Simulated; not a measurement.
The same group exchange along the group F, Cl, I.

Isolated molecules relaxed with PBE0-D4/def2-TZVP; ΔE leaves out vibrations. CCSD(T)/CBS adds triple-zeta CCSD(T) − MP2 to the extrapolated MP2 energy (def2 sets, frozen cores). This one scheme is used for every species. DFT in def2-TZVPP. def2 core potentials past Kr. For I outer-core shells are correlated without core-valence functions, which leaves a few kJ/mol of doubt a bond.

| reaction | B2PLYP (kJ/mol) |
| --- | --- |
| `C=C(C)F` + CH₄ → isobutene + H–F | -14 |
| `C=C(C)Cl` + CH₄ → isobutene + HCl | -9 |
| `C=C(C)I` + CH₄ → isobutene + HI | -1 |

(1) Give the CCSD(T)/CBS values in the same order. (An estimate is asked.)

Largest T1 diagnostic: 0.011, for `C=C(C)F`.

Answers

(1) The program gave: -29, -13, 1 kJ/mol.

Wall times of runs on species here: CCSD(T)/def2-TZVPP single point (8 runs), 0.25 s to 1.9 min each. They ran on 2 to 4 threads of Arm Neoverse V1 or Arm Neoverse V2 (where recorded). Some shared hosts; development build.
